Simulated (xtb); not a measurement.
xtb input (GFN2-xTB):

```bash
xtb mol.xyz --gfn 2 --sp --chrg 0 --uhf 1
```
mol.xyz:
```
2

Mg    -0.00000000    -0.00000000    -0.73115577
F      0.00000000     0.00000000     0.97487436
```

Output:

```
-----------------------------------------------------------
     |                   =====================                   |
     |                           x T B                           |
     |                   =====================                   |
     |                         S. Grimme                         |
     |          Mulliken Center for Theoretical Chemistry        |
     |                    University of Bonn                     |
      -----------------------------------------------------------

   xtb is free software: you can redistribute it and/or modify it under
   the terms of the GNU Lesser General Public License as published by
   the Free Software Foundation, either version 3 of the License, or
   (at your option) any later version.

   xtb is distributed in the hope that it will be useful,
   but WITHOUT ANY WARRANTY; without even the implied warranty of
   MERCHANTABILITY or FITNESS FOR A PARTICULAR PURPOSE.  See the
   GNU Lesser General Public License for more details.

   Cite this work as:
   * C. Bannwarth, E. Caldeweyher, S. Ehlert, A. Hansen, P. Pracht,
     J. Seibert, S. Spicher, S. Grimme, WIREs Comput. Mol. Sci., 2020, 11,
     e01493. DOI: 10.1002/wcms.1493

   for GFN2-xTB:
   * C. Bannwarth, S. Ehlert and S. Grimme., J. Chem. Theory Comput., 2019,
     15, 1652-1671. DOI: 10.1021/acs.jctc.8b01176
   for GFN1-xTB:
   * S. Grimme, C. Bannwarth, P. Shushkov, J. Chem. Theory Comput., 2017,
     13, 1989-2009. DOI: 10.1021/acs.jctc.7b00118
   for GFN0-xTB:
   * P. Pracht, E. Caldeweyher, S. Ehlert, S. Grimme, ChemRxiv, 2019, preprint.
     DOI: 10.26434/chemrxiv.8326202.v1
   for GFN-FF:
   * S. Spicher and S. Grimme, Angew. Chem. Int. Ed., 2020, 59, 15665-15673.
     DOI: 10.1002/anie.202004239

   for ALPB and GBSA implicit solvation:
   * S. Ehlert, M. Stahn, S. Spicher, S. Grimme, J. Chem. Theory Comput.,
     2021, 17, 4250-4261. DOI: 10.1021/acs.jctc.1c00471

   for ddCOSMO and CPCM-X implicit solvation:
   * M. Stahn, S. Ehlert, S. Grimme, J. Phys. Chem. A,
     2023, XX, XXXX-XXXX. DOI: 10.1021/acs.jpca.3c04382

   for DFT-D4:
   * E. Caldeweyher, C. Bannwarth and S. Grimme, J. Chem. Phys., 2017,
     147, 034112. DOI: 10.1063/1.4993215
   * E. Caldeweyher, S. Ehlert, A. Hansen, H. Neugebauer, S. Spicher,
     C. Bannwarth and S. Grimme, J. Chem. Phys., 2019, 150, 154122.
     DOI: 10.1063/1.5090222
   * E. Caldeweyher, J.-M. Mewes, S. Ehlert and S. Grimme, Phys. Chem. Chem. Phys.
     2020, 22, 8499-8512. DOI: 10.1039/D0CP00502A

   for sTDA-xTB:
   * S. Grimme and C. Bannwarth, J. Chem. Phys., 2016, 145, 054103.
     DOI: 10.1063/1.4959605

   in the mass-spec context:
   * V. Asgeirsson, C. Bauer and S. Grimme, Chem. Sci., 2017, 8, 4879.
     DOI: 10.1039/c7sc00601b
   * J. Koopman and S. Grimme, ACS Omega 2019, 4, 12, 15120-15133.
     DOI: 10.1021/acsomega.9b02011

   for metadynamics refer to:
   * S. Grimme, J. Chem. Theory Comput., 2019, 155, 2847-2862
     DOI: 10.1021/acs.jctc.9b00143

   for SPH calculations refer to:
   * S. Spicher and S. Grimme, J. Chem. Theory Comput., 2021, 17, 1701-1714
     DOI: 10.1021/acs.jctc.0c01306

   for ONIOM refer to:
   * C. Plett, A. Katbashev, S. Ehlert, S. Grimme, M. Bursch,
     Phys. Chem. Chem. Phys., 2023, 25, 17860-17868. DOI: 10.1039/D3CP02178E

   for DIPRO refer to:
   * J. Kohn, N. Gildemeister, S. Grimme, D. Fazzi, A. Hansen,
     J. Chem. Phys., 2023, just accepted.

   for PTB refer to:
   * S. Grimme, M. Mueller, A. Hansen, J. Chem. Phys., 2023, 158, 124111.
     DOI: 10.1063/5.0137838

   with help from (in alphabetical order)
   P. Atkinson, C. Bannwarth, F. Bohle, G. Brandenburg, E. Caldeweyher
   M. Checinski, S. Dohm, S. Ehlert, S. Ehrlich, I. Gerasimov, C. Hölzer
   A. Katbashev, J. Kohn, J. Koopman, C. Lavigne, S. Lehtola, F. März, M. Müller,
   F. Musil, H. Neugebauer, J. Pisarek, C. Plett, P. Pracht, F. Pultar,
   J. Seibert, P. Shushkov, S. Spicher, M. Stahn, M. Steiner, T. Strunk,
   J. Stückrath, T. Rose, and J. Unsleber

   ID    Z sym.   atoms
    1   12 Mg     1
    2    9 F      2

           -------------------------------------------------
          |                Calculation Setup                |
           -------------------------------------------------

           -------------------------------------------------
          |                 G F N 2 - x T B                 |
           -------------------------------------------------

        Reference                      10.1021/acs.jctc.8b01176
      * Hamiltonian:
        H0-scaling (s, p, d)           1.850000    2.230000    2.230000
        zeta-weighting                 0.500000
      * Dispersion:
        s8                             2.700000
        a1                             0.520000
        a2                             5.000000
        s9                             5.000000
      * Repulsion:
        kExp                           1.500000    1.000000
        rExp                           1.000000
      * Coulomb:
        alpha                          2.000000
        third order                    shell-resolved
        anisotropic                    true
        a3                             3.000000
        a5                             4.000000
        cn-shift                       1.200000
        cn-exp                         4.000000
        max-rad                        5.000000

          ...................................................
          :                      SETUP                      :
          :.................................................:
          :  # basis functions                  14          :
          :  # atomic orbitals                  13          :
          :  # shells                            5          :
          :  # electrons                         9          :
          :  max. iterations                   250          :
          :  Hamiltonian                  GFN2-xTB          :
          :  restarted?                      false          :
          :  GBSA solvation                  false          :
          :  PC potential                    false          :
          :  electronic temp.          300.0000000     K    :
          :  accuracy                    1.0000000          :
          :  -> integral cutoff          0.2500000E+02      :
          :  -> integral neglect         0.1000000E-07      :
          :  -> SCF convergence          0.1000000E-05 Eh   :
          :  -> wf. convergence          0.1000000E-03 e    :
          :  Broyden damping             0.4000000          :
          :  net charge                          0          :
          :  unpaired electrons                  1          :
          ...................................................

 iter      E             dE          RMSdq      gap      omega  full diag
   1     -4.5103786 -0.451038E+01  0.274E+01    2.80       0.0  T
   2     -5.2433473 -0.732969E+00  0.119E+01    5.93       1.0  T
   3     -5.2959450 -0.525978E-01  0.538E+00    6.37       1.0  T
   4     -5.2866765  0.926851E-02  0.540E+00    6.31       1.0  T
   5     -5.3241450 -0.374685E-01  0.261E+00    7.60       1.0  T
   6     -5.3261619 -0.201685E-02  0.704E-01    7.37       1.0  T
   7     -5.3260898  0.720605E-04  0.219E-01    7.27       1.0  T
   8     -5.3261857 -0.959038E-04  0.136E-01    7.21       1.0  T
   9     -5.3262220 -0.363058E-04  0.718E-02    7.24       1.0  T
  10     -5.3262256 -0.354630E-05  0.323E-02    7.23       2.2  T
  11     -5.3262277 -0.217216E-05  0.136E-02    7.24       5.2  T
  12     -5.3262282 -0.414292E-06  0.238E-03    7.24      29.8  T
  13     -5.3262282 -0.142559E-07  0.535E-05    7.24    1320.6  T
  14     -5.3262282 -0.256062E-11  0.286E-05    7.24    2471.8  T

   *** convergence criteria satisfied after 14 iterations ***

         #    Occupation            Energy/Eh            Energy/eV
      -------------------------------------------------------------
         1        2.0000           -0.7520271             -20.4637
         2        2.0000           -0.4557003             -12.4002
         3        2.0000           -0.4499283             -12.2432
         4        2.0000           -0.4499283             -12.2432
         5        1.0000           -0.3443691              -9.3708 (HOMO)
         6                         -0.0783821              -2.1329 (LUMO)
         7                         -0.0783821              -2.1329
         8                         -0.0484381              -1.3181
         9                         -0.0263586              -0.7173
        10                         -0.0263586              -0.7173
       ...                                ...                  ...
        13                          0.6735144              18.3273
      -------------------------------------------------------------
                  HL-Gap            0.2659870 Eh            7.2379 eV
             Fermi-level           -0.3042621 Eh           -8.2794 eV

 SCC (total)                   0 d,  0 h,  0 min,  0.001 sec
 SCC setup                      ...        0 min,  0.000 sec (  5.004%)
 Dispersion                     ...        0 min,  0.000 sec (  1.694%)
 classical contributions        ...        0 min,  0.000 sec (  0.956%)
 integral evaluation            ...        0 min,  0.000 sec ( 14.916%)
 iterations                     ...        0 min,  0.001 sec ( 61.409%)
 molecular gradient             ...        0 min,  0.000 sec ( 12.706%)
 printout                       ...        0 min,  0.000 sec (  2.922%)

         :::::::::::::::::::::::::::::::::::::::::::::::::::::
         ::                     SUMMARY                     ::
         :::::::::::::::::::::::::::::::::::::::::::::::::::::
         :: total energy              -5.319193870293 Eh    ::
         :: gradient norm              0.009352159607 Eh/a0 ::
         :: HOMO-LUMO gap              7.237874484338 eV    ::
         ::.................................................::
         :: SCC energy                -5.326228171309 Eh    ::
         :: -> isotropic ES            0.062202821328 Eh    ::
         :: -> anisotropic ES          0.004019267981 Eh    ::
         :: -> anisotropic XC         -0.000624398666 Eh    ::
         :: -> dispersion             -0.000384403268 Eh    ::
         :: repulsion energy           0.007034301016 Eh    ::
         :: add. restraining           0.000000000000 Eh    ::
         :: total charge              -0.000000000000 e     ::
         :::::::::::::::::::::::::::::::::::::::::::::::::::::

           -------------------------------------------------
          |                Property Printout                |
           -------------------------------------------------

    * Orbital Energies and Occupations

         #    Occupation            Energy/Eh            Energy/eV
      -------------------------------------------------------------
         1        2.0000           -0.7520271             -20.4637
         2        2.0000           -0.4557003             -12.4002
         3        2.0000           -0.4499283             -12.2432
         4        2.0000           -0.4499283             -12.2432
         5        1.0000           -0.3443691              -9.3708 (HOMO)
         6                         -0.0783821              -2.1329 (LUMO)
         7                         -0.0783821              -2.1329
         8                         -0.0484381              -1.3181
         9                         -0.0263586              -0.7173
        10                         -0.0263586              -0.7173
        11                          0.0402714               1.0958
        12                          0.0402714               1.0958
        13                          0.6735144              18.3273
      -------------------------------------------------------------
Note: The following floating-point exceptions are signalling: IEEE_UNDERFLOW_FLAG IEEE_DENORMAL
normal termination of xtb
                  HL-Gap            0.2659870 Eh            7.2379 eV
             Fermi-level           -0.3042621 Eh           -8.2794 eV

     #   Z          covCN         q      C6AA      α(0)
     1  12 Mg       0.639     0.377   373.267    58.301
     2   9 F        0.639    -0.377    13.260     4.297

 Mol. C6AA /au·bohr⁶  :        481.920979
 Mol. C8AA /au·bohr⁸  :      37379.943394
 Mol. α(0) /au        :         62.597795

Wiberg/Mayer (AO) data.
largest (>0.10) Wiberg bond orders for each atom

 ---------------------------------------------------------------------------
     #   Z sym  total        # sym  WBO       # sym  WBO       # sym  WBO
 ---------------------------------------------------------------------------
     1  12 Mg   1.102 --     2 F    1.102
     2   9 F    1.102 --     1 Mg   1.102
 ---------------------------------------------------------------------------

Topologies differ in total number of bonds
Writing topology from bond orders to xtbtopo.mol

molecular dipole:
                 x           y           z       tot (Debye)
 q only:        0.000       0.000      -1.214
   full:       -0.000      -0.000      -1.807       4.593
molecular quadrupole (traceless):
                xx          xy          yy          xz          yz          zz
 q only:        0.280       0.000       0.280       0.000       0.000      -0.559
  q+dip:       -0.482       0.000      -0.482       0.000      -0.000       0.964
   full:        0.489      -0.000       0.489       0.000      -0.000      -0.978

           -------------------------------------------------
          | TOTAL ENERGY               -5.319193870293 Eh   |
          | GRADIENT NORM               0.009352159607 Eh/α |
          | HOMO-LUMO GAP               7.237874484338 eV   |
           -------------------------------------------------

------------------------------------------------------------------------
------------------------------------------------------------------------
 total:
 SCF:
```
